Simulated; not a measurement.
The gradient vanishes at this geometry of [BH2]+ (point group D∞h).

```xyz
3

B      0.0000     0.0000     0.0000
H     -1.1849    -0.0078     0.0156
H      1.1850     0.0079    -0.0156
```
Charge +1, spin multiplicity 1.

Task: Is this stationary point a minimum or a saddle point for PBE/cc-pVTZ, restricted? Give the evidence from the Hessian.

Result: Minimum. Vibrational wavenumbers (cm⁻¹): 977, 977, 2591, 2883.
